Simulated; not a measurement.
`B[CH2][GeH2][NH2]` and `B[CH2][GeH2][CH3]` differ in one atom or group.

PBE0-D4/def2-TZVP geometries, multiplicity 1. Each molecule was computed in one conformer, which needn't be the lowest.

Scalar relativity is left out up to krypton.

```
                                      property  `B[CH2][GeH2][NH2]`
           LUMO energy (B3LYP/def2-TZVPP) / eV                -1.12
         HOMO energy (ωB97M-V/def2-TZVPP) / eV                -9.78
           HOMO energy (B3LYP/def2-TZVPP) / eV                -7.22
             HOMO energy (PBE/def2-TZVPP) / eV                -6.07
size of the dipole moment (PBE/def2-TZVPP) / D                 2.29
          HOMO–LUMO gap (PBE0/def2-TZVPP) / eV                 6.56
```

What does the change do to each property? (An estimate is asked.)

Computed: 
| property | `B[CH2][GeH2][CH3]` | shift |
| --- | --- | --- |
| LUMO energy (B3LYP/def2-TZVPP) / eV | -0.98 | 0.14 |
| HOMO energy (ωB97M-V/def2-TZVPP) / eV | -10.56 | -0.78 |
| HOMO energy (B3LYP/def2-TZVPP) / eV | -8.14 | -0.92 |
| HOMO energy (PBE/def2-TZVPP) / eV | -7.20 | -1.13 |
| size of the dipole moment (PBE/def2-TZVPP) / D | 1.85 | -0.44 |
| HOMO–LUMO gap (PBE0/def2-TZVPP) / eV | 7.61 | 1.05 |

With PBE0 the HOMO falls by 0.92 eV and the LUMO rises by 0.13 eV, so the gap widens by about 1.05 eV. PBE moves the HOMO by -1.13 eV and ωB97M-V by -0.78 eV. Dipoles are sizes alone; their direction can turn.

B3LYP here is the variant with VWN-RPA as its local correlation; programs differ in this.

Positive LUMOs are unbound, so they and the gaps depend on the basis.

Wall-clock times of runs on species here (12 to 13 atoms): PBE0-D4/def2-TZVPP single point (2 runs), 2.9 to 3.2 s each; wB97M-V/def2-TZVPP single point (2 runs), 11 to 13 s each; PBE0-D4/def2-TZVP relaxation (2 runs), 25 to 84 s each. They ran on 4 threads of Arm Neoverse V1 or Arm Neoverse V2. The hosts were shared, and the program was a development build.
